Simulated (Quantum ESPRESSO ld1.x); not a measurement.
All-electron atom: Lr25+ in [Xe] 4f14 5d10. All-electron calculation, Dirac Kohn-Sham, PW91, spin-unpolarised, spherical densities, point nucleus. Program: ld1.x of Quantum ESPRESSO 7.5.

Unscreened Slater integrals over Kohn-Sham orbitals (hartree). Large and small components are both included.

| integral | value |
|---|---|
| F0(5d5/2,5d5/2) | 1.3827 |
| F2(5d5/2,5d5/2) | 0.73378 |
| F4(5d5/2,5d5/2) | 0.50722 |
| F0(5d5/2,5d3/2) | 1.4023 |
| F2(5d5/2,5d3/2) | 0.74259 |
| G2(5d5/2,5d3/2) | 0.73875 |
| G4(5d5/2,5d3/2) | 0.51082 |
| F0(5d5/2,5p3/2) | 1.4325 |
| F2(5d5/2,5p3/2) | 0.75953 |
| G1(5d5/2,5p3/2) | 0.96142 |
| G3(5d5/2,5p3/2) | 0.61333 |
| F0(5d5/2,5p1/2) | 1.5026 |
| G3(5d5/2,5p1/2) | 0.55441 |
| F0(5d5/2,5s1/2) | 1.5138 |
| G2(5d5/2,5s1/2) | 0.66236 |
| F0(5d3/2,5d3/2) | 1.4233 |
| F2(5d3/2,5d3/2) | 0.75403 |
| F0(5d3/2,5p3/2) | 1.4552 |
| F2(5d3/2,5p3/2) | 0.77419 |
| G1(5d3/2,5p3/2) | 0.98273 |
| G3(5d3/2,5p3/2) | 0.62824 |
| F0(5d3/2,5p1/2) | 1.5308 |
| G1(5d3/2,5p1/2) | 0.93306 |
| F0(5d3/2,5s1/2) | 1.5428 |
| G2(5d3/2,5s1/2) | 0.71472 |
| F0(5p3/2,5p3/2) | 1.4905 |
| F2(5p3/2,5p3/2) | 0.80153 |
| F0(5p3/2,5p1/2) | 1.5732 |
| G2(5p3/2,5p1/2) | 0.76485 |
| F0(5p3/2,5s1/2) | 1.5865 |
| G1(5p3/2,5s1/2) | 0.97728 |
| F0(5p1/2,5p1/2) | 1.6816 |
| F0(5p1/2,5s1/2) | 1.6986 |
| G1(5p1/2,5s1/2) | 1.1699 |
| F0(5s1/2,5s1/2) | 1.7166 |

The calculation behind this took 1.5 s on one thread (processor not recorded).
